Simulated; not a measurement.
Species: Md5+. Configuration: [Rn] 5f10. Method: Dirac Kohn-Sham, BLYP, spin-unpolarised, spherical densities, point nucleus; open shells fill j = l - 1/2 first; computed with a radial shooting solver on a logarithmic mesh with Libxc functionals.

Normalised radial functions P(r) = r R(r) (large component), r in bohr:

r           5d3/2    5d5/2
0.001027   0.0001   0.0000
0.001369   0.0003   0.0001
0.001841   0.0005   0.0001
0.002456   0.0009   0.0003
0.003275   0.0018   0.0007
0.004404   0.0034   0.0016
0.005873   0.0066   0.0036
0.007896   0.0131   0.0079
0.01053    0.0252   0.0168
0.01405    0.0480   0.0345
0.01889    0.0904   0.0697
0.02519    0.1606   0.1309
0.03387    0.2712   0.2326
0.04517    0.4106   0.3684
0.06024    0.5398   0.5072
0.081      0.5615   0.5598
0.108      0.3471   0.3921
0.1441    -0.1336  -0.0517
0.1937    -0.6684  -0.6006
0.2584    -0.7599  -0.7705
0.3474    -0.1226  -0.2255
0.4633     0.8418   0.7218
0.618      1.3845   1.3355
0.8308     1.1658   1.2005
1.108      0.6092   0.6662
1.478      0.2000   0.2343
1.987      0.0365   0.0467
2.65       0.0035   0.0050
3.563      0.0001   0.0002
4.752      0.0000   0.0000

5d3/2: eigenvalue -218.11 eV, 2 radial nodes at r = 0.134, 0.361 bohr, <r> = 0.709 bohr, 90 % of the charge inside 1.03 bohr. 5d5/2: eigenvalue -202.63 eV, 2 radial nodes at r = 0.140, 0.373 bohr, <r> = 0.736 bohr, 90 % of the charge inside 1.07 bohr.

Time and hardware: the run behind this took 0.2 s of wall time on one thread (processor not recorded).
